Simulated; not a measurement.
Species: the curium ion Cm4+. Configuration: [Rn] 5f6 (the NIST ground configuration).

Calculated with a radial shooting solver on a logarithmic mesh with Libxc functionals: scalar-relativistic Kohn-Sham, PBE, spin-polarised, spherical densities, point nucleus; open shells are filled with parallel spins first (spin-orbit coupling, left out, can overturn this in heavy ions).

Energy parts (eV):
total: -849622.08
kinetic: 1020793.73
electron-nucleus: -2166576.98
Hartree: 310009.52
exchange-correlation: -13848.36

Orbitals (lengths in bohr, moments of r in powers of bohr; r(max) is where P^2 peaks):
| orbital | occ. | eigenvalue (eV) | r(max) | <r^4> |
|---|---|---|---|---|
| 1s up | 1 | -129026.5 | 0.007486 | 1.547e-07 |
| 1s down | 1 | -129026.5 | 0.007486 | 1.547e-07 |
| 2s up | 1 | -24560.94 | 0.04511 | 0.00002075 |
| 2s down | 1 | -24560.92 | 0.04511 | 0.00002075 |
| 2p up | 3 | -20065.34 | 0.03909 | 0.00001985 |
| 2p down | 3 | -20065.32 | 0.03909 | 0.00001985 |
| 3s up | 1 | -6319.622 | 0.1281 | 0.0007306 |
| 3s down | 1 | -6318.853 | 0.1281 | 0.0007305 |
| 3p up | 3 | -5085.556 | 0.1321 | 0.0009046 |
| 3p down | 3 | -5084.744 | 0.1321 | 0.0009045 |
| 3d up | 5 | -4091.306 | 0.1082 | 0.0007026 |
| 3d down | 5 | -4090.671 | 0.1082 | 0.0007024 |
| 4s up | 1 | -1683.561 | 0.2846 | 0.01444 |
| 4s down | 1 | -1683.070 | 0.2846 | 0.01444 |
| 4p up | 3 | -1281.499 | 0.3065 | 0.02056 |
| 4p down | 3 | -1281.096 | 0.3065 | 0.02055 |
| 4d up | 5 | -903.4068 | 0.3091 | 0.02550 |
| 4d down | 5 | -902.9572 | 0.3092 | 0.02546 |
| 4f up | 7 | -511.6519 | 0.2662 | 0.02741 |
| 4f down | 7 | -510.9204 | 0.2663 | 0.02731 |
| 5s up | 1 | -416.2906 | 0.5851 | 0.2464 |
| 5s down | 1 | -413.8599 | 0.5842 | 0.2439 |
| 5p up | 3 | -289.6753 | 0.6528 | 0.4112 |
| 5p down | 3 | -286.5006 | 0.6513 | 0.4067 |
| 5d up | 5 | -163.2595 | 0.7316 | 0.7993 |
| 5d down | 5 | -159.4542 | 0.7290 | 0.7946 |
| 5f up | 6 | -47.6687 | 0.9076 | 4.356 |
| 5f down | 0 | -43.8544 | 0.9058 | 4.939 |
| 6s up | 1 | -96.3355 | 1.221 | 5.244 |
| 6s down | 1 | -92.8440 | 1.226 | 5.477 |
| 6p up | 3 | -64.2928 | 1.450 | 11.56 |
| 6p down | 3 | -61.7365 | 1.464 | 12.37 |
| 6d up | 0 | -34.8137 | 1.913 | 42.75 |
| 6d down | 0 | -33.4830 | 1.952 | 47.16 |
| 7s up | 0 | -32.7554 | 2.683 | 109.4 |
| 7s down | 0 | -31.9678 | 2.725 | 116.0 |
| 7p up | 0 | -24.6085 | 3.265 | 233.0 |

The highest occupied level is 5f up at -47.669 eV. The density falls to 0.001 e/bohr^3 at r = 3.28 bohr. For comparison, the ionisation energy in NIST's Atomic Spectra Database is 51 eV (theoretical). In exact Kohn-Sham theory the highest level is minus the ionisation energy, but local and semilocal functionals leave it too shallow, through self-interaction and a potential that decays too fast; potentials with the right tail come closer. Summed over all electrons, <r^2> = 46.12 bohr^2, which gives a Langevin (diamagnetic) susceptibility term of -36.5 x 10^-6 cm^3/mol.

Timing: the run behind this needed 0.42 s on one thread (processor not recorded).
